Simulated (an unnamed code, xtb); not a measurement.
Isomers of C4H11PSi2 in order of energy

8 gas-phase structures of C4H11PSi2, from a drawn sample of its isomers (lower ones may exist). Each was relaxed with GFN2-xTB; where two conformers were screened, the lower at r2SCAN-D4/def2-SVP//GFN2-xTB is listed:

A. `[SiH3]P[SiH2][C@@H]1C=CC1`, a singlet
B. `CC#C[SiH2]P[SiH2]C`, a singlet
C. `C=C[C@@H]1C[SiH2]P[SiH2]1`, a singlet
D. `C[SiH2]P1C(C)=C1[SiH3]`, a singlet
E. `[SiH3]P[SiH2]C1=CCC1`, a singlet
F. `CC[SiH2]C#C[SiH2]P`, a singlet
G. `C[Si@@H]1C=CC[Si@@H]1P`, a singlet
H. `CC[Si@H](P)C#C[SiH3]`, a singlet

Q: Make a reasoned guess at their ranking by r2SCAN-D4/def2-SVP//GFN2-xTB single-point energy.

A: Calculated order at r2SCAN-D4/def2-SVP//GFN2-xTB: G (0.000), C (0.173), B (0.930), H (1.322), F (1.326), E (1.418), D (1.553), A (1.565) eV. Less than 1 kcal/mol parts H and F; D and A, so the order within those pairs means little.

Energies above the lowest of each column, in eV; the last columns are at r2SCAN-D4/def2-SVP geometries and were run for some of them only (a dash: not run or not comparable):

```
structure  GFN2-xTB  HF/STO-3G  r2SCAN-D4/def2-SVP//GFN2-xTB  r2SCAN-D4/def2-SVP  CCSD(T)/def2-SVP + ΔMP2/def2-TZVPP
        G     0.725      0.000                         0.000               0.000                               0.000
        C     0.000      0.362                         0.173               0.163                               0.118
        B     0.787      1.309                         0.930               0.956                               0.749
        H     1.210      1.334                         1.322                   –                                   –
        F     1.211      1.307                         1.326                   –                                   –
        E     0.462      1.719                         1.418                   –                                   –
        D     1.212      2.356                         1.553                   –                                   –
        A     0.554      1.969                         1.565                   –                                   –
```

CCSD(T)/def2-SVP + ΔMP2/def2-TZVPP puts G lowest of those it was run on; GFN2-xTB picks C. Flexible structures stand in one conformer each, not always the lowest. Frequencies (GFN2-xTB) were run for B, C, G alone. ΔMP2 is the change of the MP2 energy from the smaller to the larger basis.

Over these structures GFN2-xTB departs from r2SCAN-D4/def2-SVP//GFN2-xTB by 0.377 eV on average once a common shift is removed. The r2SCAN-D4/def2-SVP//GFN2-xTB energy: about 2.1 s on a shared host (unnamed code, xtb 6.7.1).

Hardware used for the timed runs behind this: 4 threads of Arm Neoverse V2. The machines were shared, and the unnamed code was a development build.
